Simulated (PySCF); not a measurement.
Predicted microwave data (PBE0/pcSseg-1 in PySCF (dipole) on a GFN2-xTB geometry, gas phase) for one isomer of C5H12O2Si2:

| Item | Value |
| --- | --- |
| Rotational constants | A = 1382, B = 1004, C = 687.0 MHz |
| Dipole components | \|μa\| = 1.13 D, \|μb\| = 2.23 D, \|μc\| = 1.31 D |
| Inertial defect | -133.31 u·Å² |
| κ | -0.09 |

**Question.** Which structure is it? (One computed conformer of each.)
A. `[CH2:1]=[CH:2][CH2:3][Si@@:4]([OH:5])([SiH3:6])[O:7][CH:8]=[CH2:9]` with C1–C2–C3–Si4 106°, C2–C3–Si4–O5 -68°, C3–Si4–O5–H 50°, C3–Si4–O7–C8 156°, Si4–O7–C8–C9 167°
B. `[OH:1][CH2:2][CH2:3][C:4]1=[C:5]([CH2:6][OH:7])[SiH2:8][SiH2:9]1` with H–O1–C2–C3 66°, O1–C2–C3–C4 -57°, C2–C3–C4–C5 102°, C4–C5–C6–O7 -77°, C5–C6–O7–H 58°
C. `[CH:1]#[C:2][CH2:3][Si@H:4]([O:5][CH3:6])[O:7][SiH2:8][CH3:9]` with C2–C3–Si4–O5 169°, C3–Si4–O5–C6 -173°, C3–Si4–O7–Si8 -43°, Si4–O7–Si8–C9 -50°
D. `[CH:1]#[C:2][Si@@H:3]([O:4][CH3:5])[O:6][CH2:7][CH2:8][SiH3:9]` with C2–Si3–O4–C5 -58°, C2–Si3–O6–C7 57°, Si3–O6–C7–C8 -171°, O6–C7–C8–Si9 -37°

**Answer.** B. It is OCCC1=C(CO)[SiH2][SiH2]1, an asymmetric top, point group C1. The candidates at the same level (rigid rotor, commonest isotopes):

| SMILES | A (MHz) | B (MHz) | C (MHz) | μa (D) | μb (D) | μc (D) | Δ (u·Å²) | point group | rotor |
| --- | --- | --- | --- | --- | --- | --- | --- | --- | --- |
| OCCC1=C(CO)[SiH2][SiH2]1 | 1382 | 1004 | 687.0 | 1.13 | 2.23 | 1.31 | -133.31 | C1 | asymmetric top |
| C#CC[Si@H](OC)O[SiH2]C | 1379 | 865.6 | 580.8 | 0.25 | 0.80 | 0.50 | -80.01 | C1 | asymmetric top |
| C=CC[Si@@](O)([SiH3])OC=C | 1563 | 711.6 | 583.6 | 1.39 | 0.10 | 0.72 | -167.50 | C1 | asymmetric top |
| C#C[Si@@H](OC)OCC[SiH3] | 1736 | 640.4 | 498.1 | 2.02 | 1.51 | 0.34 | -65.65 | C1 | asymmetric top |

`C#C[Si@@H](OC)OCC[SiH3]` has B 36 % too low; `C=CC[Si@@](O)([SiH3])OC=C` has B 29 % too low; `C#CC[Si@H](OC)O[SiH2]C` has C 15 % too low. No structure here is proved a minimum.

Run times: 4 timed runs behind this (PBE0/pcSseg-1 NMR shielding; inputs of 21 atoms) took 47 s to 2.1 min of wall time each, on one thread of various Arm Neoverse and Intel Xeon processors. The hosts were shared, so the times are rough.
